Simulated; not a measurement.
**Molecular dynamics of F₃GeHO**

input.yaml

```yaml
crystal:
  periodic: [false, false, false]
  atoms:
    - { symbol: Ge, position_ang: [-0.038646, 0.025664, 0.0713] }
    - { symbol: O, position_ang: [-0.39903, -0.077878, 1.766206] }
    - { symbol: H, position_ang: [-0.122763, -0.906798, 2.087454] }
    - { symbol: F, position_ang: [1.419824, 0.007673, -0.92768] }
    - { symbol: F, position_ang: [-0.488665, 1.535041, -0.528083] }
    - { symbol: F, position_ang: [-0.575669, -1.57489, -0.440111] }
basis:
  gaussian: { orbitals: def2-SVP }
hamiltonian:
  xc: pbe
  dispersion: d4
md:
  timestep: 0.5
  n_steps: 100
  ensemble: nvt_nose_hoover
  temperature: 700.0
  initial_velocities: maxwell_boltzmann
  seed: 786526
```

Run as:

```bash
$ dft run input.yaml --threads 1 --pin off --max-ram 2048MiB --backend cpu --events-out ev --progress --plain --runs-dir out
```

It goes on from the last frame of an earlier run, with new velocities.

Output, in part (step lines, the closing report, with atoms numbered from 0):

```
md step     0: t =     0.00 fs  T =   700.0 K  F+E_penalty+E_count = -66701.61678962 eV  E_kin = 0.361928 eV  conserved = -66701.25486162 eV  (27 SCF iters)
[... lines left out ...]
Total energy: -66702.02361226 eV, -2451.2541554950 hartree
Atom 0 at     0.019373    -0.042914     0.017383 Å, force     0.010055     1.443149     0.296451 eV/Å
Atom 1 at    -0.145055     0.157995     1.757435 Å, force    -0.528813    -2.476676     1.322175 eV/Å
Atom 2 at    -0.517003    -0.705333     2.209127 Å, force     0.975457     2.029831    -1.134754 eV/Å
Atom 3 at     1.633559     0.040681    -0.651962 Å, force    -0.641952    -0.183697     0.305015 eV/Å
Atom 4 at    -0.853460     1.378275    -0.465550 Å, force     0.280432    -0.120160    -0.498496 eV/Å
Atom 5 at    -0.839375    -1.398284    -0.571308 Å, force    -0.095178    -0.692446    -0.290390 eV/Å
Dipole moment:    -0.031038    -0.398845     0.341992 e Å
```

The steps, from the saved trajectory:

| time (fs) | T (K) | potential energy less start (eV) | conserved less start (meV/atom) |
| --- | --- | --- | --- |
| 0 | 700 | 0.000 | 0.00 |
| 1.5 | 842 | -0.074 | -0.12 |
| 3 | 675 | 0.015 | 0.30 |
| 4.5 | 725 | -0.012 | 0.22 |
| 6 | 870 | -0.090 | -0.24 |
| 7.5 | 626 | 0.040 | 0.29 |
| 9 | 629 | 0.037 | 0.06 |
| 10.5 | 688 | 0.005 | -0.12 |
| 12 | 454 | 0.129 | 0.32 |
| 13.5 | 472 | 0.119 | 0.28 |
| 15 | 677 | 0.010 | -0.18 |
| 16.5 | 558 | 0.075 | 0.24 |
| 18 | 654 | 0.024 | 0.15 |
| 19.5 | 882 | -0.095 | -0.17 |
| 21 | 777 | -0.038 | 0.28 |
| 22.5 | 860 | -0.081 | 0.28 |
| 24 | 1127 | -0.222 | -0.17 |
| 25.5 | 1045 | -0.177 | 0.13 |
| 27 | 1059 | -0.185 | 0.21 |
| 28.5 | 1242 | -0.282 | -0.21 |
| 30 | 1049 | -0.180 | 0.25 |
| 31.5 | 1001 | -0.156 | 0.30 |
| 33 | 1171 | -0.247 | -0.14 |
| 34.5 | 1031 | -0.174 | 0.07 |
| 36 | 952 | -0.133 | 0.31 |
| 37.5 | 1139 | -0.234 | -0.21 |
| 39 | 990 | -0.156 | 0.26 |
| 40.5 | 1001 | -0.162 | 0.33 |
| 42 | 1280 | -0.311 | -0.11 |
| 43.5 | 1280 | -0.313 | 0.01 |
| 45 | 1288 | -0.317 | 0.32 |
| 46.5 | 1559 | -0.464 | -0.26 |
| 48 | 1436 | -0.401 | 0.20 |
| 49.5 | 1388 | -0.379 | 0.29 |

The run went to its last step. The conserved energy stayed within 0.52 meV per atom of its start (net change 0.2 meV per atom), so the integration is sound. The mean temperature of the second half is 67 % above the set value. A run of 0.05 ps of so small a system gives no equilibrium averages.

The same pairs are bonded in the first frame and the last. Pairs count as bonded within 1.25 times the sum of covalent radii (0.12 Å more for H–H).

Last frame:

```xyz
6
Properties=species:S:1:pos:R:3
Ge 0.019 -0.043 0.017
O -0.145 0.158 1.757
H -0.517 -0.705 2.209
F 1.634 0.041 -0.652
F -0.854 1.378 -0.466
F -0.839 -1.398 -0.571
```

The run took 4 min on 1 thread of Arm Neoverse V1 (shared host), peak memory 0.12 GiB.
